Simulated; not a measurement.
## Reading a saddle point

A first-order saddle point of SiH2Cl2O, closed shell, PBE0-D4/def2-TZVP, with one imaginary mode of 1525i cm⁻¹:

| atom | x (Å) | y (Å) | z (Å) |
| --- | --- | --- | --- |
| Si1 | 0.0993 | -0.7764 | 0.0539 |
| Cl2 | 1.7598 | -1.0921 | -1.1183 |
| Cl3 | -1.5046 | -0.7324 | -1.2570 |
| H4 | -0.0390 | 0.0795 | 1.4368 |
| O5 | 0.2189 | 0.9792 | 0.5614 |
| H6 | -0.5344 | 1.5421 | 0.3234 |

Program: an electronic-structure code. Basis: def2-TZVPP and def2-QZVPP. Cores are frozen in the correlated methods. Extrapolation: Hartree–Fock as exp(−7.88 √X), correlation as X^−2.97.

Question: Which contacts change along the imaginary mode, and what lies on either side? (Judge from chemistry; the calculation decides.)

Answer: The calculation gives: The step is SiCl₂ + H₂O → SiH₂Cl₂O ([OH][SiH]([Cl])[Cl]), with the molecules in contact on both sides. Shortening one way: Si1–H4, Si1–O5; lengthening the same way: H4–O5.
```tsv
pair	one side (Å)	saddle (Å)	other side (Å)
Si1–H4	2.51	1.63	1.47
Si1–O5	2.09	1.83	1.62
H4–O5	0.97	1.28	2.49
```

Question: Which side is lower, and how far does the saddle lie above each? (To be estimated.)

Answer: By the calculation: The side with Si1–H4, Si1–O5 short is lower by 2.128 eV; the saddle lies 3.517 eV above it and 1.389 eV above the other (CCSD(T) at an estimated basis limit (MP2 extrapolated from triple and quadruple zeta, plus CCSD(T) − MP2 in triple zeta); electronic energies).

T1 diagnostic: at most 0.014. The restricted Hartree–Fock reference is unstable towards an unrestricted one at one or more of these structures.

Losses and insertions of silylenes and their heavier kin drive the gas-phase chemistry of silicon and germanium vapour deposition.

Labels in which every atom is bracketed show which atoms are joined, not bond orders.

For scale, one of the runs: CCSD(T)/def2-TZVPP, 185 basis functions, launched by `dft run in.yaml --threads 2 --pin off --events-out ev --progress --plain --max-ram 4352MiB`. Hardware: 2 CPU threads of an Arm Neoverse V2, shared host. Wall time 41 s; peak host memory 1.7 GiB.
